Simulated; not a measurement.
## Group exchange: H2O + Si2N2H8 → SiH3(OH) + SiN2H6

Species: H2O (water) `O`, singlet; Si2N2H8 `NN([SiH3])[SiH3]`, singlet; SiH3(OH) (silanol), singlet; SiN2H6 `NN[SiH3]`, singlet. The partners trade H for SiH3: O–H and N–SiH3 bonds give way to O–SiH3 and N–H.

Shapes, held fixed at every level: PBE0-D4/def2-TZVP. Flexible molecules stand in one conformer, not always the lowest. Programs: an electronic-structure code. The zero-point and thermal change to 298 K, harmonic and unscaled (PBE0-D4/def2-TZVP), is +1.9 kJ/mol.

Estimate ΔH(298 K) of this reaction.

The highest level, CCSD(T)/CBS estimate, gives ΔH(298 K) = -24.4 kJ/mol; the levels span -31.5 to -20.1. The column of differences is taken from that level and isn't an error. No measured value is set beside it here. The CBS estimate extrapolates MP2 from def2-TZVPP and def2-QZVPP and adds CCSD(T) − MP2 in the triple-zeta set, cores frozen. Core time is wall time times threads, on shared x86 and Arm servers, and rough.

```csv
level,kind,ΔH(298 K) (kJ/mol),less CCSD(T)/CBS estimate,core time (sum over the molecules)
B3LYP-D4/def2-TZVPP,global hybrid,-29.0,-4.6,19 s
BHLYP-D4/def2-TZVPP,global hybrid,-31.5,-7.1,13 s
PBE0-D4/def2-TZVPP,global hybrid,-27.1,-2.7,13 s
r2SCAN0-D4/def2-TZVPP,global hybrid,-31.3,-6.9,21 s
MP2/def2-SVP,perturbation theory,-20.1,+4.3,–
MP2/def2-TZVPP,perturbation theory,-24.4,0.0,–
CCSD(T)/CBS estimate,coupled cluster or CI,-24.4,0.0,6.2 min
```

Timing: 28 of the runs behind this (inputs of 3 to 12 atoms) needed 0.15 to 92 s of wall time each (median 1.7 s), on 2 to 4 threads of Intel Xeon Platinum 8581C (where recorded). For example: CCSD(T)/def2-SVP single point (4 runs), 0.15 to 2.5 s each; PBE0-D4/def2-TZVP vibrational analysis (4 runs), 0.8 to 92 s each. Each time covers all that its run computed. Some hosts were shared with other jobs. The program was a development build.
